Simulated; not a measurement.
## A barrier at the coupled-cluster level

Start structure (CH4BBrS, closed shell), relaxed at PBE0-D4/def2-TZVP:

```
atom    x (Å)    y (Å)    z (Å)
  B1  -0.0886  -0.1905  -0.3859
 Br2   1.0205  -0.7421  -1.8639
  S3  -1.8558  -0.4337  -0.4434
  H4  -1.9377  -1.0071  -1.6549
  C5   0.5714   0.4697   0.8594
  H6  -0.1436   0.7427   1.6375
  H7   1.1194   1.3686   0.5595
  H8   1.3147  -0.2076   1.2918
```

The step: CH₄BBrS ([CH3][B]([SH])[Br]) → CH₃BS ([CH3][B][S]) + HBr; bonds formed: Br2–H4; bonds broken: B1–Br2, S3–H4. Program: an electronic-structure code. Basis: def2-TZVPP and def2-QZVPP. Cores are frozen in the correlated methods. Filled d shells of the heavier atoms are correlated. The def2 sets are not built for correlating such inner shells, so the correlated values are less sure here. Extrapolation: Hartree–Fock as exp(−7.88 √X), correlation as X^−2.97. Energies below are by CCSD(T) at an estimated basis limit (MP2 extrapolated from triple and quadruple zeta, plus CCSD(T) − MP2 in triple zeta).

Problem. What are the electronic barrier and the energy of the step, from the start structure to the end structure? (Judge from chemistry; the value comes from the calculation.)

Solution. The calculation gives: Barrier 44.60 kcal/mol; step energy 25.56 kcal/mol (uphill); reverse barrier, their difference, 19.04 kcal/mol. Barrier and step energy count from the start structure, the reverse barrier from the end structure.

The saddle point: One imaginary mode of 903i cm⁻¹.
| pair | start (Å) | saddle (Å) | end (Å) |
| --- | --- | --- | --- |
| Br2–H4 | 2.98 | 1.65 | 1.43 |
| B1–Br2 | 1.93 | 2.52 | 3.72 |
| S3–H4 | 1.34 | 1.72 | 2.53 |

Zero-point energy (harmonic, PBE0-D4): ZPE is 32.37 kcal/mol at the start and 28.79 kcal/mol at the saddle, so the barrier goes from 44.60 to 41.03 kcal/mol.

First-order rate constant out of the start structure at 498 K by transition-state theory, with harmonic vibrational free energies alone and no tunnelling: ΔA‡ = 41.18 kcal/mol, so k = (kB T/h) exp(−ΔA‡/kB T) ≈ 10^-5 s⁻¹ (an order of magnitude at best: rotation, the number of equivalent paths and anharmonicity are left out).

T1 diagnostic: at most 0.014. The end structure is not quite a true minimum (one mode of 35i cm⁻¹).

Labels in which every atom is bracketed show which atoms are joined, not bond orders.

For scale, one of the runs: CCSD(T)/def2-TZVPP, 208 basis functions, launched by `dft run in.yaml --threads 4 --pin off --events-out ev --progress --plain --max-ram 9574MiB`. Time: 110 s of wall clock on 4 CPU threads of an Intel Xeon; the host was shared. Peak host memory: 2.8 GiB.
